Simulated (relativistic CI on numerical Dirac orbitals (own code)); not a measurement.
## Forbidden transitions in Ts24+

Method of calculation: Dirac-Coulomb-Breit CI, orbitals from a KLI potential per configuration, model QED (radiative potential, 1s self-energy scaled to tabulated hydrogen-like ionisation energies up to Z = 110 and extrapolated), unscaled Slater integrals (own radial code, finite nucleus).

Configurations in the expansion (outside the closed core [Xe] 4f14 5d10 6p6): 5f7 6s2, 5f9, 5f8 6s, 5f8 7s, 5f5 6s2 7s2, 5f7 7s2. Levels of other configurations are missing.

```tsv
λ vac (Å)	Lower	Upper	Type	A (s⁻¹)	log gf
778.14	5f7 6s2 4D°_7/2 [1]	5f7 6s2 8S°_7/2 [14]	M1	6.91e+02	-6.30
823.34	5f7 6s2 4D°_7/2 [1]	5f7 6s2 4D°_5/2 [13]	M1	7.68e+02	-6.33
930.47	5f7 6s2 4D°_7/2 [1]	5f7 6s2 2G°_9/2 [10]	M1	7.49e+02	-6.01
971.52	5f7 6s2 8S°_7/2 [2]	5f7 6s2 6P°_5/2 [21]	M1	1.25e+04	-4.98
1033.4	5f7 6s2 4D°_7/2 [1]	5f7 6s2 4D°_7/2 [6]	M1	5.04e+02	-6.19
1040.5	5f7 6s2 8S°_7/2 [2]	5f7 6s2 6D°_9/2 [20]	M1	4.49e+03	-5.14
1088.4	5f7 6s2 8S°_7/2 [2]	5f7 6s2 4G°_9/2 [19]	M1	6.96e+02	-5.91
1210.1	5f7 6s2 4D°_7/2 [1]	5f7 6s2 4H°_9/2 [4]	M1	7.58e+03	-4.78
1226.1	5f7 6s2 4D°_7/2 [1]	5f7 6s2 4D°_5/2 [3]	M1	1.61e+04	-4.66
1229.9	5f7 6s2 4D°_5/2 [3]	5f7 6s2 6D°_7/2 [24]	M1	7.64e+02	-5.86
1246.4	5f7 6s2 4H°_9/2 [4]	5f7 6s2 6D°_7/2 [24]	M1	2.49e+03	-5.33
1251.0	5f7 6s2 8S°_7/2 [2]	5f7 6s2 2F°_7/2 [16]	M1	7.39e+03	-4.86
1285.6	5f7 6s2 4H°_9/2 [4]	5f7 6s2 6I°_11/2 [23]	M1	6.57e+03	-4.71
1310.2	5f7 6s2 4D°_5/2 [3]	5f7 6s2 6P°_5/2 [21]	M1	1.13e+04	-4.76
1359.5	5f7 6s2 8S°_7/2 [2]	5f7 6s2 8S°_7/2 [14]	M1	1.39e+04	-4.51
1461.4	5f7 6s2 4H°_9/2 [4]	5f7 6s2 6D°_9/2 [20]	M1	5.20e+03	-4.78
1485.4	5f7 6s2 2H°_11/2 [7]	5f7 6s2 6I°_13/2 [25]	M1	4.33e+03	-4.70
1503.7	5f7 6s2 8S°_7/2 [2]	5f7 6s2 4D°_5/2 [13]	M1	8.12e+02	-5.78
1512.9	5f7 6s2 4D°_7/2 [6]	5f7 6s2 6D°_7/2 [24]	M1	9.68e+03	-4.58
1514.5	5f7 6s2 4K°_17/2 [5]	5f7 6s2 6I°_17/2 [22]	M1	9.62e+03	-4.23
1557.8	5f7 6s2 4H°_9/2 [4]	5f7 6s2 4G°_9/2 [19]	M1	1.07e+03	-5.41
1636.3	5f7 6s2 4D°_7/2 [6]	5f7 6s2 6P°_5/2 [21]	M1	1.69e+03	-5.39
1741.5	5f7 6s2 2I°_13/2 [9]	5f7 6s2 6I°_11/2 [23]	M1	2.00e+03	-4.96
1805.1	5f7 6s2 2G°_9/2 [10]	5f7 6s2 6D°_7/2 [24]	M1	1.27e+03	-5.31
1819.7	5f7 6s2 4D°_7/2 [1]	5f7 6s2 8S°_7/2 [2]	M1	9.01e+03	-4.45
1841.9	5f7 6s2 4D°_7/2 [6]	5f7 6s2 6D°_9/2 [20]	M1	1.42e+03	-5.14
1868.2	5f7 6s2 4K°_15/2 [11]	5f7 6s2 6I°_13/2 [25]	M1	1.88e+03	-4.86
1888.5	5f7 6s2 2G°_9/2 [10]	5f7 6s2 6I°_11/2 [23]	M1	1.24e+03	-5.10
1920.9	5f7 6s2 2H°_11/2 [7]	5f7 6s2 6D°_9/2 [20]	M1	1.48e+03	-5.09
2391.3	5f7 6s2 8S°_7/2 [2]	5f7 6s2 4D°_7/2 [6]	M1	2.05e+03	-4.85
```

Terms are leading LS components. Brackets give the number of a level in order of energy, since labels repeat. The list gives strong lines, with weight on those to low levels, among the lowest 200 of 2202 levels, so that lines to higher ones, which can be the strongest, are missing. Levels whose partners in the same complex of configurations lie outside the list can be far off, and so can their lines. Rates are taken at the computed energies, electric ones in the length gauge.

At this charge energies of transitions that change n are usually good to better than 1 %, and those within a shell (Δn = 0) to a few per cent. Terms inside the open d or f shell come out 10 to 20 % too wide with unscaled integrals.

LS names give the leading component of a level, which can be under half, so a name can repeat, a term be missing and a line seem to break the LS rules.

Cost: the run behind this took 2.1 s of wall time on one thread (processor not recorded).
